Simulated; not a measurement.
A structure drawn as `C#CC[SiH3]`, with this starting geometry:

```xyz
10

C    -1.317    0.709    1.871
C    -0.580    0.678    1.003
C     0.329    0.658   -0.115
Si    0.518   -0.917   -1.050
H    -2.021    0.738    2.757
H     0.053    1.442   -0.844
H     1.371    0.971    0.202
H    -0.815   -1.343   -1.588
H     1.002   -2.056   -0.091
H     1.461   -0.881   -2.144
```

Total charge 0; spin multiplicity 1.

Q: Relax it with the program at PBE-D4/def2-SVP and then PBE0-D4/def2-TZVP. Is the drawn bonding still there?

A: Yes, every drawn bond is still there and no new one forms.

Q: Give the relaxed structure. (Estimate.)

A: Computed: 
```xyz
10

C    -1.987   -1.108    0.675
C    -1.253   -0.363    0.083
C    -0.320    0.509   -0.593
Si    1.436    0.258    0.066
H    -2.649   -1.762    1.191
H    -0.322    0.316   -1.671
H    -0.602    1.558   -0.455
H     1.859   -1.147   -0.158
H     1.475    0.566    1.517
H     2.362    1.172   -0.656
```
All modes are real.

Atoms count as bonded under 1.1 times the sum of their covalent radii (H–H under 0.85 Å, pairs among N, O and F under 1.55 Å), and a drawn bond as lost past 1.3 times.

Wall-clock times of runs on this molecule (10 atoms): PBE0-D4/def2-SVP single point, 1 s; PBE0-D4/def2-TZVP relaxation, 17 s; PBE0-D4/def2-TZVP vibrational analysis, 1.9 min. They ran on 2 threads of AMD EPYC 9R14. The hosts were shared with other jobs. The program was a development build.
